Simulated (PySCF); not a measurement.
Al(H)(OH)2(NH3) (AlH6NO2), SMILES N.[OH][AlH][OH] (of its parts, which are bonded in the computed structure), neutral, multiplicity 1. Atoms are numbered in the order given.

```xyz
10

Al     0.4533     0.3038     0.0000
H      2.0482     0.3700     0.0000
O     -0.3702     0.6357     1.4972
H     -0.2946     1.4564     1.9895
O     -0.3702     0.6357    -1.4972
H     -0.2946     1.4564    -1.9895
N     -0.1012    -1.6445     0.0000
H     -0.6815    -1.7744    -0.8330
H      0.6440    -2.3422     0.0000
H     -0.6815    -1.7744     0.8330
```

Coordinates come from a B3LYP-D3(BJ)/def2-SVP optimisation. The values are those of a single conformer.

These are PySCF with C-PCM-M06-2X/def2-SVP values and carry that method's errors.

The values are the electrostatic part of the solvation free energy, E(continuum) − E(gas) at the gas-phase geometry, in a cavity of scaled van der Waals radii (PySCF's table); cavitation and dispersion terms are not included. A continuum can't describe solvent molecules that bind to the metal. In vacuum the orbital gap is 10.09 eV. The dipole moment in vacuum is 2.70 D.

Problem. Estimate the values in water (ε = 78.36), cyclohexanone (ε = 15.62), 2-propanol (ε = 19.26). (The exact figures need the calculation; the answer reports its results.)

Solution. 
```csv
solvent,ε,ΔG(elec) (kcal/mol),dipole (D),gap (eV)
water,78.36,-15.8,3.04,10.93
cyclohexanone,15.62,-15.0,3.02,10.90
2-propanol,19.26,-15.2,3.02,10.91
```
